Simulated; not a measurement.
Ho XXXIX, 29 electrons, occupied as [Ar] 3d10 4s1 (the NIST ground configuration).

Calculated with a radial shooting solver on a logarithmic mesh with Libxc functionals: scalar-relativistic Kohn-Sham, exchange-only B88, spin-unpolarised, spherical densities, point nucleus.

Energy parts (eV):
part                  energy
total             -319250.03
kinetic            347074.52
electron-nucleus  -728052.35
Hartree             67411.56
exchange            -5683.76

Orbitals (lengths in bohr, moments of r in powers of bohr; r(90%) holds 90 % of the orbital's charge):
orbital  occ.  eigenvalue (eV)      <r^4>      <r>  r(90%)
1s          2        -57191.26  9.241e-07  0.02073  0.0376
2s          2        -10932.23  0.0001431  0.08791   0.136
2p          6        -9878.294  0.0001080  0.07786   0.127
3s          2        -3634.811   0.005034   0.2258   0.330
3p          6        -3311.631   0.005176   0.2237   0.333
3d         10        -2914.595   0.003877   0.2017   0.312
4s          1        -1755.294    0.07221   0.4513   0.637
4p          0        -1632.194    0.08040   0.4605   0.656
4d          0        -1479.030    0.08174   0.4560   0.662
4f          0        -1332.758    0.06178   0.4238   0.622
5s          0        -1036.987     0.5438   0.7555    1.05

The highest occupied level is 4s at -1755.3 eV. The density falls to 0.001 e/bohr^3 at r = 0.99 bohr. Summed over all electrons, <r^2> = 1.231 bohr^2, which gives a Langevin (diamagnetic) susceptibility term of -0.975 x 10^-6 cm^3/mol. For comparison, the ionisation energy in NIST's Atomic Spectra Database is 1774 eV (semi-empirical). In exact Kohn-Sham theory the highest level is minus the ionisation energy, but local and semilocal functionals leave it too shallow, through self-interaction and a potential that decays too fast; potentials with the right tail come closer.

Beside tabulated values, note that spin-unpolarised runs miss the spin-polarisation part of the exchange energy of open shells.

Cost: the run behind this took 0.09 s of wall time on one thread (processor not recorded).
